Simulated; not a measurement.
Results at the PBE0-D4/def2-TZVP geometry: HOMO energy (ωB97M-V/def2-TZVPP) -9.02 eV; LUMO energy (PBE/def2-TZVPP) -2.11 eV; HOMO energy (B3LYP/def2-TZVPP) -6.73 eV.

Each molecule was computed in one conformer, which needn't be the lowest.

Problem. Which molecule gave them?
A. `C=C/C=[CH]/[SbH2]`
B. `C[As]([SiH3])S`
C. `NC([AsH2])C=O`
D. `C[AsH]OP`

Solution. A. The others give `NC([AsH2])C=O`: -9.35, -2.13, -6.85; `C[AsH]OP`: -9.10, -1.62, -6.68; `C[As]([SiH3])S`: -9.09, -1.54, -6.84.

B3LYP here is the variant with VWN-RPA as its local correlation; programs differ in this.

Wall times of runs on species here: PBE0-D4/def2-TZVP vibrational analysis (4 runs), 2.3 to 5.3 min each. They ran on 4 threads of Intel Xeon Platinum 8259CL (where recorded). Some shared hosts; development build.
